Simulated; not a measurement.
Consider the ligand exchange at a W–N bond: `C[N]=[W]([NH2])(=[O])[F]` + CH₃OH → `C[N]=[W](=[O])([F])[O]C` + NH₃.

Isolated molecules relaxed with PBE0-D4/def2-TZVP; ΔE leaves out vibrations. CBS: MP2 limit from def2 TZ/QZ plus the TZ coupled-cluster correction, frozen cores. This one scheme is used for every species. Functionals use def2-TZVPP. B3LYP here is the variant with VWN-RPA as its local correlation; programs differ in this. HSE06 is defined as in plane-wave codes. def2 core potentials past Kr. For W outer-core shells are correlated without core-valence functions, which leaves a few kJ/mol of doubt a bond. Each species was taken in one conformer, which may not be the lowest.

```
             level  ΔE (kJ/mol)
            B97M-V        -43.8
          HSE06-D4        -34.2
           ωB97X-V        -37.0
               PBE        -35.2
             B3LYP        -36.5
RPA@PBE/def2-TZVPP        -36.9
    MP2/def2-TZVPP        -38.5
     MP2/CBS(def2)        -36.4
```

Task: What does CCSD(T)/CBS give? (An estimate is asked.)

Result: Computed: -34.7 kJ/mol. The listed levels differ from it by -9.1, 0.5, -2.3, -0.5, -1.8, -2.2, -3.8, -1.7 kJ/mol.

Task: What do rigid-rotor, harmonic-oscillator terms from PBE0-D4/def2-TZVP frequencies (298.15 K, 1 bar) make of the CCSD(T)/CBS value? (An estimate is asked.)

Result: Computed: ΔZPE = -1.8 kJ/mol, ΔH = -33.7 kJ/mol, ΔS = -5 J/(mol·K), ΔG = -32.2 kJ/mol.

Largest T1 diagnostic among the species: 0.020, so the coupled-cluster value is less sure than usual.

Leaving LDA and LC-ωPBE aside and taking each functional with its dispersion term where it has one, the values spread over 9.7 kJ/mol, from B97M-V to HSE06-D4. At CCSD(T), def2-SVP lies −5.4 kJ/mol from the extrapolated value and def2-TZVPP −2.1 kJ/mol. From BLYP to BHLYP (50 % exact exchange), in def2-TZVPP and without D4, ΔE moves by +3.7 kJ/mol.

CCSD(T)/CBS has its own doubt, a few kJ/mol and more with outer-core shells, so smaller differences from it don't rank the levels.

Wall-clock times of runs on species here (4 to 13 atoms): PBE0-D4/def2-TZVPP single point (4 runs), 0.46 to 13 s each on 2 to 4 threads, plus one NVIDIA H100 GPU for one of the runs; PBE0-D4/def2-TZVP vibrational analysis (4 runs), 7.5 s to 3.7 min each on 2 to 4 threads, plus one NVIDIA H100 GPU for one of the runs. They ran on AMD EPYC 7R13 or Arm Neoverse V1 (where recorded). Some hosts and some GPUs were shared, and the program was a development build.
